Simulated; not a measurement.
Calculated with an electronic-structure code (gas phase, PBE0-D4/def2-TZVP geometries, no zero-point term in ΔE). CCSD(T)/CBS adds triple-zeta CCSD(T) − MP2 to the extrapolated MP2 energy (def2 sets, frozen cores). This one scheme is used for every species. Functionals use def2-TZVPP. Each species was taken in one conformer, which may not be the lowest.

Consider the substitution at a C–B bond: `OBCB[SiH3]` + `BS` → `BSCB[SiH3]` + `BO`.

(1) Is it downhill or uphill in electronic energy at CCSD(T)/CBS, and by how much? (Best estimate.)

(2) What do these levels give: B2PLYP, PBE, HF/def2-TZVPP, MP2/def2-TZVPP, CCSD/def2-TZVPP, HF/def2-QZVPP? (An estimate is asked.)

Largest T1 diagnostic among the species: 0.015.

Results:

(1) The program gave: Uphill: ΔE = +71.5 kJ/mol.

(2) The calculation gave: B2PLYP 74.4, PBE 76.0, HF/def2-TZVPP 75.5, MP2/def2-TZVPP 73.3, CCSD/def2-TZVPP 76.4, HF/def2-QZVPP 75.2 kJ/mol.

The D4 term adds −5.8 kJ/mol with B3LYP and −3.1 kJ/mol with PBE0; it sums over pairs of atoms, weighted by their polarisabilities, and B3LYP, whose exchange is more repulsive, gets the larger term.

B3LYP here is the variant with VWN-RPA as its local correlation; programs differ in this.

Wall-clock times of runs on species here (5 to 13 atoms): PBE0-D4/def2-TZVPP single point (4 runs), 0.55 to 3.2 s each; CCSD(T)/def2-TZVPP single point (4 runs), 1.5 s to 3.2 min each. They ran on 2 to 4 threads of various AMD EPYC and Arm Neoverse processors (where recorded). Some hosts were shared, and the program was a development build.
